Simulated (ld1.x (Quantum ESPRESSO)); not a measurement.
# Pseudopotential generation for Zn: TM, PBE, fully relativistic.

```json
{
 "Element": "zinc (Zn)",
 "Generator": "ld1.x (Quantum ESPRESSO) 7.5",
 "Type": "norm-conserving Troullier–Martins (Kleinman–Bylander form)",
 "Functional": "PBE",
 "Relativity": "fully relativistic",
 "Frozen core": "[Ar]",
 "Valence charge": "12",
 "Reference configuration": "3d10 4s2 4p0",
 "Partial waves": "4p (bound, empty): rc 2.15 bohr; 3d (bound): rc 1.05 bohr; 4s (bound): rc 2.20 bohr",
 "Local potential": "the s channel",
 "Core correction": "Bessel-smoothed model core, default radius (core density twice the valence density)"
}
```

Open shells are filled in proportion to 2j + 1 (rel_dist='average').

All-electron outer shells of the reference configuration (PBE, scalar-relativistic, ld1.x):

```
shell  level (eV)  outermost node (bohr)  outermost maximum (bohr)
   3s     -129.23                   0.28                      0.59
   3p      -83.40                   0.25                      0.59
   3d      -10.14                      –                      0.57
   4s       -5.98                   0.85                      2.09
   4p       -1.12                   0.92                      3.08
```

Question: Does this generation succeed?

Answer: No. ld1.x (Quantum ESPRESSO) 7.5 stopped with "run_pseudo: Errors in PS-KS equation": the pseudo-atom solver did not find the valence states with the expected number of nodes, which is the usual sign of a ghost state.

The run behind this lasted 0.38 s of wall time on one thread (processor not recorded).
